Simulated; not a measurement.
Reaction (ligand exchange at the Al–C bond): `[CH3][Al]([CH3])[CH2]O` + `OBCl` → `[CH3][Al]([CH3])[O]BCl` + CH₃OH

Isolated molecules relaxed with PBE0-D4/def2-TZVP; ΔE leaves out vibrations. CCSD(T)/CBS adds triple-zeta CCSD(T) − MP2 to the extrapolated MP2 energy (def2 sets, frozen cores). This one scheme is used for every species. DFT in def2-TZVPP. B3LYP here is the variant with VWN-RPA as its local correlation; programs differ in this. One conformer a species, not always the lowest. Close contacts that the SMILES don't draw, and that count in the energies: Cl···Al 2.55 Å in `[CH3][Al]([CH3])[O]BCl`.

`[CH3][Al]([CH3])[CH2]O`:

```xyz
14

C    -1.817   -0.056   -0.538
Al    0.115    0.053   -0.227
C     1.378    0.524   -1.642
C     0.731   -0.316    1.617
O    -0.255   -0.856    2.502
H    -2.083    0.067   -1.591
H    -2.224   -1.016   -0.203
H    -2.355    0.720    0.021
H     2.402    0.650   -1.283
H     1.082    1.451   -2.145
H     1.395   -0.252   -2.417
H     1.197    0.578    2.066
H     1.546   -1.051    1.576
H    -1.112   -0.497    2.265
```

`OBCl`:

Cartesian coordinates in Å:
```
O 1.016 -0.162 -0.260
B -0.290 0.134 -0.265
Cl -1.265 -0.023 1.199
H 1.346 -0.457 0.595
H -0.807 0.508 -1.268
```

`[CH3][Al]([CH3])[O]BCl`:

Cartesian coordinates in Å:
```
C -1.073 -0.251 1.664
Al 0.121 -0.033 0.146
C 1.467 1.352 -0.071
O 0.410 -1.531 -0.812
B -0.352 -1.461 -1.863
Cl -1.375 0.106 -1.917
H -1.551 0.694 1.939
H -0.523 -0.598 2.546
H -1.862 -0.981 1.466
H 1.879 1.370 -1.083
H 1.060 2.345 0.143
H 2.302 1.195 0.619
H -0.505 -2.207 -2.776
```

CH₃OH:

Z-matrix (Å, degrees):
```
C
O 1 1.409
H 1 1.097 2 112.4
H 1 1.090 2 107.0 3 -118.5
H 1 1.097 2 112.4 3 123.0
H 2 0.959 1 108.5 3 -61.6
```

```json
{"level": "r2SCAN-D4", "ΔE (kcal/mol)": "-45.7", "difference from CCSD(T)/CBS": "0.1"}
{"level": "PBE0-D4", "ΔE (kcal/mol)": "-43.8", "difference from CCSD(T)/CBS": "2.0"}
{"level": "B3LYP-D4", "ΔE (kcal/mol)": "-44.6", "difference from CCSD(T)/CBS": "1.2"}
{"level": "ωB97M-V", "ΔE (kcal/mol)": "-44.9", "difference from CCSD(T)/CBS": "0.9"}
{"level": "PBE", "ΔE (kcal/mol)": "-41.5", "difference from CCSD(T)/CBS": "4.3"}
{"level": "r2SCAN", "ΔE (kcal/mol)": "-45.5", "difference from CCSD(T)/CBS": "0.3"}
{"level": "PBE0", "ΔE (kcal/mol)": "-42.9", "difference from CCSD(T)/CBS": "2.9"}
{"level": "MP2/def2-TZVPP", "ΔE (kcal/mol)": "-46.9", "difference from CCSD(T)/CBS": "-1.1"}
{"level": "SCS-MP2/def2-TZVPP", "ΔE (kcal/mol)": "-46.7", "difference from CCSD(T)/CBS": "-0.9"}
{"level": "CCSD/def2-TZVPP", "ΔE (kcal/mol)": "-45.4", "difference from CCSD(T)/CBS": "0.4"}
{"level": "CCSD(T)/def2-TZVPP", "ΔE (kcal/mol)": "-45.7", "difference from CCSD(T)/CBS": "0.1"}
{"level": "HF/def2-QZVPP", "ΔE (kcal/mol)": "-46.2", "difference from CCSD(T)/CBS": "-0.4"}
{"level": "MP2/def2-QZVPP", "ΔE (kcal/mol)": "-47.1", "difference from CCSD(T)/CBS": "-1.3"}
{"level": "HF/CBS(def2)", "ΔE (kcal/mol)": "-46.2", "difference from CCSD(T)/CBS": "-0.4"}
{"level": "MP2/CBS(def2)", "ΔE (kcal/mol)": "-47.0", "difference from CCSD(T)/CBS": "-1.2"}
{"level": "CCSD/CBS(def2)", "ΔE (kcal/mol)": "-45.6", "difference from CCSD(T)/CBS": "0.2"}
{"level": "CCSD(T)/CBS", "ΔE (kcal/mol)": "-45.8", "difference from CCSD(T)/CBS": "0"}
```

Largest T1 diagnostic among the species: 0.012.

From PBE to PBE0 (25 % exact exchange), in def2-TZVPP and without D4, ΔE moves by −1.5 kcal/mol. The D4 term adds −1.5 kcal/mol with B3LYP and −0.9 kcal/mol with PBE0; it sums over pairs of atoms, weighted by their polarisabilities, and B3LYP, whose exchange is more repulsive, gets the larger term.

CCSD(T)/CBS has its own doubt, a few kJ/mol and more with outer-core shells, so smaller differences from it don't rank the levels.

Wall times of runs on species here (5 to 14 atoms): PBE0-D4/def2-TZVPP single point (4 runs), 0.95 to 4.2 s each on 2 to 4 threads, plus one NVIDIA H100 GPU for one of the runs; r2SCAN-D4/def2-TZVPP single point (4 runs), 1.6 to 7 s each on 2 to 4 threads, plus one NVIDIA H100 GPU for one of the runs; B97M-V/def2-TZVPP single point (3 runs), 2.3 to 9.5 s each on 2 to 4 threads; CCSD(T)/def2-TZVPP single point (4 runs), 4.3 s to 3.4 min each on 2 to 4 threads, plus one NVIDIA H100 GPU for one of the runs; PBE0-D4/def2-TZVP vibrational analysis (3 runs), 29 s to 4.5 min each on 2 to 4 threads; CCSD(T)/def2-QZVPP single point (2 runs), 87 s to 4.8 min each on 2 threads. They ran on AMD EPYC 7R13 or Intel Xeon Platinum 8259CL (where recorded). Some hosts and some GPUs were shared with other jobs. The program was a development build.
